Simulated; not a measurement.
All-electron atom: the osmium ion Os+ in [Xe] 4f14 5d6 6s1. Calculated with a radial shooting solver on a logarithmic mesh with Libxc functionals: Dirac Kohn-Sham, relativistic LDA (MacDonald-Vosko exchange, VWN5 correlation), spin-unpolarised, spherical densities, finite nucleus; open shells fill j = l - 1/2 first; Fermi nuclear charge, rms radius 5.4126 fm.

Unscreened Slater integrals over Kohn-Sham orbitals (hartree). Large and small components are both included.

\begin{tabular}{lr}
integral & value \\ \hline
F0(6s1/2,6s1/2) & 0.32454 \\
F0(6s1/2,5d5/2) & 0.37655 \\
G2(6s1/2,5d5/2) & 0.10623 \\
F0(6s1/2,5d3/2) & 0.37982 \\
G2(6s1/2,5d3/2) & 0.098972 \\
F0(6s1/2,5p3/2) & 0.40243 \\
G1(6s1/2,5p3/2) & 0.032991 \\
F0(5d5/2,5d5/2) & 0.50730 \\
F2(5d5/2,5d5/2) & 0.25765 \\
F4(5d5/2,5d5/2) & 0.16832 \\
F0(5d5/2,5d3/2) & 0.51688 \\
F2(5d5/2,5d3/2) & 0.26259 \\
G2(5d5/2,5d3/2) & 0.26229 \\
G4(5d5/2,5d3/2) & 0.17152 \\
F0(5d5/2,5p3/2) & 0.59376 \\
F2(5d5/2,5p3/2) & 0.28381 \\
G1(5d5/2,5p3/2) & 0.33699 \\
G3(5d5/2,5p3/2) & 0.20680 \\
F0(5d3/2,5d3/2) & 0.52706 \\
F2(5d3/2,5d3/2) & 0.26832 \\
F0(5d3/2,5p3/2) & 0.60951 \\
F2(5d3/2,5p3/2) & 0.29683 \\
G1(5d3/2,5p3/2) & 0.35918 \\
G3(5d3/2,5p3/2) & 0.22047 \\
F0(5p3/2,5p3/2) & 0.74834 \\
F2(5p3/2,5p3/2) & 0.40207 \\
\end{tabular}

Time and hardware: the run behind this took 0.18 s of wall time on one thread (processor not recorded).
